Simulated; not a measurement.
Someone proposes this structure and relaxes it. Hf(OH)3 (intended: SMILES [OH][Hf]([OH])[OH]), reference geometry (rough xTB geometry).

```xyz
7

Hf     0.1196    -0.2572     0.2897
O      1.6034    -0.3366    -0.8337
H      1.6182     0.2281    -1.6162
O     -0.3841    -1.0499     1.8934
H     -1.2383    -0.8250     2.2795
O     -1.0027     0.9411    -0.5814
H     -0.7160     1.2995    -1.4312
```
Charge 0, spin multiplicity 2.

Where does a relaxation with PBE0/def2-TZVP with def2 ECPs, unrestricted as run take it?

After 19 energy evaluations the energy has fallen by 25.2 kcal/mol and it keeps the intended bonding. The Hf–O–H angles open to nearly linear, so the hydrogens move away from the metal (non-bonded Hf1···H7: 2.47 → 2.87 Å). The end point (C3h): minimum.

Final geometry:
```xyz
7

Hf     0.0000    -0.0003    -0.0001
O      1.6978    -0.3574    -0.8320
H      2.5601    -0.6139    -1.1396
O     -0.4538    -0.8517     1.6646
H     -0.7933    -1.2055     2.4792
O     -1.2439     1.2087    -0.8327
H     -1.7668     1.8201    -1.3394
```

At the end point <S²> = 0.75. Spin–orbit coupling is left out, which matters for heavy atoms. The multiplicity was held at 2; other spin states were not compared, and one may lie lower. Bonds are judged by distance (1.2 times the sum of covalent radii, 1.32 for bridging hydrogen, 1.5 where pieces are held stiffly; atoms across a flat four-ring of two O, N, S or halogen bridges, and doubly bridged s-block atoms, are not joined).
